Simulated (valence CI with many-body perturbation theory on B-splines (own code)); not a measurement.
# Energy levels of Pa42+

Method: configuration interaction combined with many-body perturbation theory (CI+MBPT): three valence electrons over a frozen Dirac-Fock core [Kr] 4d10, a basis of 7 s, 7 p, 7 d, 7 f, 4 g, 2 h functions for each j, with the one-electron correlation potential Σ1, the two-electron term Σ2, the three-electron term Σ3, Breit, model QED; selected CI, second order for the rest (own B-spline code, finite nucleus).

No measured spectrum was set against this ion. As an estimate, large intervals hold to a few tenths of a per cent, small ones and those within an open d or f shell to about a per cent. Only levels of the ground parity were solved; by the run's estimate the other parity begins above the list, which can be wrong where configurations are misplaced.

Levels 1 to 41 of 41, with energies above the lowest level, (4f5/2^3) J=9/2. "Leading %" is the weight of the configuration and term that name the level; weights of strongly mixed levels are sums over their largest components and can fall short. In the jj column 3d3/2^4 stands for four electrons in 3d with j = 3/2. Lifetimes count E1, E2, E3, M1 and M2 decay at the calculated energies, and are blank where another channel may lead or the interval is too uncertain; long ones can be off by a factor of two.

| No. | Configuration | Term | J | E (eV) | Leading % | Lifetime | Second component | g | Leading jj |
| --- | --- | --- | --- | --- | --- | --- | --- | --- | --- |
| 1 | 4f³ | ⁴I° | 9/2 | 0.000 | 64 |  | 30 % 4f³ ²H° | 0.799 | 4f5/2^3 (96 %) |
| 2 | 4f³ | ²D° | 3/2 | 6.951 | 41 |  | 38 % 4f³ ⁴F° | 0.772 | 4f5/2^3 (96 %) |
| 3 | 4f³ | ⁴G° | 5/2 | 11.217 | 46 | 15.2 ms | 30 % 4f³ ²F° | 0.785 | 4f5/2^3 (92 %) |
| 4 | 4f³ | ⁴I° | 11/2 | 11.826 | 89 | 36.7 μs | 10 % 4f³ ²H° | 0.974 | 4f5/2^2 4f7/2 (98 %) |
| 5 | 4f³ | ²G° | 9/2 | 15.699 | 35 | 53.2 μs | 26 % 4f³ ⁴I° | 0.998 | 4f5/2^2 4f7/2 (95 %) |
| 6 | 4f³ | ⁴I° | 13/2 | 17.553 | 48 | 471 μs | 44 % 4f³ ²K° | 1.023 | 4f5/2^2 4f7/2 (85 %) |
| 7 | 4f³ | ⁴F° | 5/2 | 18.141 | 65 | 72.9 μs | 17 % 4f³ ²D° | 0.976 | 4f5/2^2 4f7/2 (97 %) |
| 8 | 4f³ | ⁴S° | 3/2 | 18.379 | 40 | 79.2 μs | 29 % 4f³ ⁴F° | 1.319 | 4f5/2^2 4f7/2 (97 %) |
| 9 | 4f³ | ²G° | 7/2 | 18.538 | 53 | 228 μs | 27 % 4f³ ⁴F° | 0.999 | 4f5/2^2 4f7/2 (98 %) |
| 10 | 4f³ | ²K° | 15/2 | 20.997 | 44 | 4.00 ms | 34 % 4f³ ²L° | 1.047 | 4f5/2^2 4f7/2 (87 %) |
| 11 | 4f³ | ⁴G° | 7/2 | 21.410 | 63 | 60.9 μs | 22 % 4f³ ⁴F° | 1.059 | 4f5/2^2 4f7/2 (94 %) |
| 12 | 4f³ | ⁴D° | 1/2 | 23.817 | 60 | 68.8 μs | 40 % 4f³ ²P° | 0.262 | 4f5/2^2 4f7/2 (98 %) |
| 13 | 4f³ | ⁴D° | 3/2 | 23.963 | 43 | 139 μs | 34 % 4f³ ²D° | 1.061 | 4f5/2^2 4f7/2 (92 %) |
| 14 | 4f³ | ²H° | 11/2 | 24.020 | 41 | 387 μs | 39 % 4f³ ²I° | 1.052 | 4f5/2^2 4f7/2 (92 %) |
| 15 | 4f³ | ⁴D° | 5/2 | 24.021 | 40 | 55.7 μs | 33 % 4f³ ²D° | 1.114 | 4f5/2^2 4f7/2 (95 %) |
| 16 | 4f³ | ²H° | 9/2 | 25.649 | 30 | 316 μs | 27 % 4f³ ⁴G° | 1.105 | 4f5/2^2 4f7/2 (74 %) |
| 17 | 4f³ | ⁴I° | 13/2 | 27.167 | 51 | 22.1 μs | 45 % 4f³ ²K° | 1.023 | 4f5/2 4f7/2^2 (87 %) |
| 18 | 4f³ | ²H° | 9/2 | 30.442 | 40 | 25.2 μs | 26 % 4f³ ⁴G° | 1.071 | 4f5/2 4f7/2^2 (94 %) |
| 19 | 4f³ | ⁴I° | 15/2 | 31.110 | 52 | 47.5 μs | 48 % 4f³ ²L° | 1.070 | 4f5/2 4f7/2^2 (74 %) |
| 20 | 4f³ | ⁴F° | 7/2 | 31.231 | 47 | 29.6 μs | 42 % 4f³ ²G° | 1.067 | 4f5/2 4f7/2^2 (96 %) |
| 21 | 4f³ | ²H° | 11/2 | 31.619 | 72 | 44.4 μs | 10 % 4f³ ⁴G° | 1.076 | 4f5/2 4f7/2^2 (88 %) |
| 22 | 4f³ | ⁴S° | 3/2 | 32.612 | 34 | 28.1 μs | 32 % 4f³ ²D° | 1.256 | 4f5/2 4f7/2^2 (95 %) |
| 23 | 4f³ | ²D° | 5/2 | 34.580 | 71 | 41.2 μs | 19 % 4f³ ⁴F° | 1.176 | 4f5/2 4f7/2^2 (96 %) |
| 24 | 4f³ | ⁴D° | 7/2 | 35.036 | 71 | 89.2 μs | 16 % 4f³ ²F° | 1.309 | 4f5/2^2 4f7/2 (53 %) |
| 25 | 4f³ | ²H° | 9/2 | 35.288 | 47 | 32.9 μs | 31 % 4f³ ⁴G° | 1.063 | 4f5/2 4f7/2^2 (87 %) |
| 26 | 4f³ | ⁴G° | 11/2 | 36.272 | 43 | 52.0 μs | 35 % 4f³ ²I° | 1.104 | 4f5/2 4f7/2^2 (94 %) |
| 27 | 4f³ | ²P° | 1/2 | 36.442 | 60 | 46.6 μs | 40 % 4f³ ⁴D° | 0.389 | 4f5/2 4f7/2^2 (98 %) |
| 28 | 4f³ | ²I° | 13/2 | 37.321 | 88 | 72.6 μs | 12 % 4f³ ²K° | 1.054 | 4f5/2 4f7/2^2 (98 %) |
| 29 | 4f³ | ²L° | 17/2 | 38.165 | 100 | 79.8 μs |  | 1.053 | 4f5/2 4f7/2^2 (100 %) |
| 30 | 4f³ | ²D° | 3/2 | 38.374 | 47 | 22.5 μs | 37 % 4f³ ⁴D° | 1.005 | 4f5/2 4f7/2^2 (95 %) |
| 31 | 4f³ | ²F° | 5/2 | 39.882 | 50 | 17.0 μs | 31 % 4f³ ⁴D° | 0.993 | 4f5/2 4f7/2^2 (97 %) |
| 32 | 4f³ | ²G° | 9/2 | 43.324 | 73 | 33.7 μs | 11 % 4f³ ⁴F° | 1.115 | 4f5/2 4f7/2^2 (53 %) |
| 33 | 4f³ | ²K° | 15/2 | 43.580 | 55 |  | 26 % 4f³ ⁴I° | 1.073 | 4f7/2^3 (86 %) |
| 34 | 4f³ | ²G° | 7/2 | 43.917 | 43 | 46.8 μs | 42 % 4f³ ²F° | 1.054 | 4f5/2 4f7/2^2 (56 %) |
| 35 | 4f³ | ²F° | 7/2 | 45.930 | 57 | 44.1 μs | 31 % 4f³ ²G° | 1.080 | 4f5/2 4f7/2^2 (85 %) |
| 36 | 4f³ | ²G° | 9/2 | 47.296 | 60 | 25.1 μs | 27 % 4f³ ²H° | 1.080 | 4f7/2^3 (57 %) |
| 37 | 4f³ | ²H° | 11/2 | 48.878 | 54 | 19.2 μs | 28 % 4f³ ⁴G° | 1.108 | 4f7/2^3 (92 %) |
| 38 | 4f³ | ²D° | 3/2 | 48.878 | 46 |  | 36 % 4f³ ²P° | 1.087 | 4f7/2^3 (97 %) |
| 39 | 4f³ | ²D° | 5/2 | 50.818 | 56 | 21.7 μs | 27 % 4f³ ²F° | 1.106 | 4f7/2^3 (58 %) |
| 40 | 4f³ | ²F° | 5/2 | 61.084 | 89 |  | 7 % 4f³ ²D° | 0.895 | 4f5/2 4f7/2^2 (60 %) |
| 41 | 4f³ | ²F° | 7/2 | 62.176 | 69 |  | 20 % 4f³ ²G° | 1.106 | 4f7/2^3 (81 %) |

The ionisation energy to 4f² ³H4 of the next ion comes out as 1981.9 eV (NIST: 1980 ± 100 eV (theoretical)). All 41 levels together are meant to be complete up to 64.663 eV.

The calculation behind this took 89 s of wall time on one thread of Arm Neoverse N1. The host was shared, so the time is rough.
